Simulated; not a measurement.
Reactions of H7NOSSi2 (`N[SiH](O)S[SiH3]`).

Gas-phase electronic energies from the program, PBE0-D4/def2-TZVP geometries. CCSD(T)/CBS is the MP2 limit (def2-TZVPP, def2-QZVPP) plus CCSD(T) − MP2 in def2-TZVPP, frozen cores. This one scheme is used for every species. Each species was taken in one conformer, which may not be the lowest.

(1) Order these by ΔE at CCSD(T)/CBS, lowest first. (An estimate is asked.)
A. `N[SiH](O)S[SiH3]` + `CCO` → `CCO[SiH3]` + `N[SiH](O)S`
B. `N[SiH](O)S[SiH3]` + `CN[SiH2]Cl` → `CN([SiH3])[SiH2]Cl` + `N[SiH](O)S`
C. `N[SiH](O)S[SiH3]` + `N[SiH2]N` → `N[SiH2]N[SiH](N)O` + `[SiH3]S`
D. `N[SiH](O)S[SiH3]` + H₂O → `N[SiH](O)O` + `[SiH3]S`
E. `N[SiH](O)S[SiH3]` + `N[SiH](O)F` → `N[Si@H](F)O[Si@@H](N)O` + `[SiH3]S`

Largest T1 diagnostic: 0.011, for `N[SiH](O)S[SiH3]`.

Results:

(1) E (-62.3 kJ/mol), D (-37.6 kJ/mol), A (-24.2 kJ/mol), C (-14.7 kJ/mol), B (+12.1 kJ/mol).

Wall times of runs on species here: PBE0-D4/def2-TZVP vibrational analysis (11 runs), 0.8 s to 2.8 min each. They ran on 2 to 4 threads of various AMD EPYC and Arm Neoverse processors (where recorded). Some shared hosts; development build.
